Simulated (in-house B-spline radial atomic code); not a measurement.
**Rf2+: [Rn] 5f14 7s2**

Method: Dirac-Kohn-Sham BLYP, spherical fractional occupations, Fermi nucleus of rms radius 5.95324 fm. Calculated with an all-electron radial atomic-structure program (B-spline basis).

Effective charges: Z_r = [3n² - l(l+1)]/(2<r>) from the radius, Z_e = n√(-2ε) from the energy, and Slater's rules. Values are occupation-weighted means over j. An effective charge above Z reflects the relativistic contraction of the inner shells.

```
shell  electrons   ε (eV)  <r> (bohr)     Z_r     Z_e  Slater
   1s          2  -157150     0.01125  133.37  107.47  103.70
   2s          2   -30846     0.04625  129.72   95.23   99.85
   2p          6   -25143     0.04463  112.04   85.98   99.85
   3s          2  -8092.9      0.1214  111.20   73.17   92.75
   3p          6  -6522.1      0.1273   98.21   65.68   92.75
   3d         10  -5084.9      0.1187   88.47   58.00   82.85
   4s          2  -2217.7      0.2613   91.86   51.07   76.25
   4p          6  -1698.3      0.2843   80.90   44.69   76.25
   4d         10  -1170.4      0.2971   70.68   37.10   64.85
   4f         14  -700.89      0.2857   63.01   28.71   53.45
   5s          2  -538.84      0.5259   71.31   31.47   46.35
   5p          6  -367.35      0.5945   61.40   25.98   46.35
   5d         10  -186.91      0.6897   50.02   18.53   32.85
   6s          2  -95.107       1.143   47.26   15.86   14.35
   6p          6  -54.068        1.43   37.07   11.96   14.35
   5f         14  -35.543      0.9417   33.45    8.08   21.45
   7s          2  -20.272       2.838   25.90    8.54    4.85
```

The least bound orbital is 7s1/2 at -20.27 eV, and it is also the most diffuse (<r> = 2.838 bohr).

Spin-orbit splittings of the orbital energies (j = l + 1/2 above j = l - 1/2 when positive): 2p 7193 eV, 3p 1709 eV, 3d 317.6 eV, 4p 472.1 eV, 4d 81.68 eV, 4f 23.21 eV, 5p 126.6 eV, 5d 18.49 eV, 6p 20.76 eV, 5f 2.996 eV.

For the 1s electron the small component carries 17.1 % of the norm, the zero-frequency Breit interaction raises the level by 794.6 eV, self-energy by 590.8 eV, and vacuum polarisation lowers it by 180 eV.

The density falls to 0.001 bohr⁻³ at 4.261 bohr; Σ<r²> = 61.482 bohr² gives, by the non-relativistic formula and without the paramagnetism of open shells, a Langevin diamagnetic susceptibility of -48.69×10⁻⁶ cm³/mol.

Time and hardware: the run behind this took 3.3 s of wall time on one thread (processor not recorded).
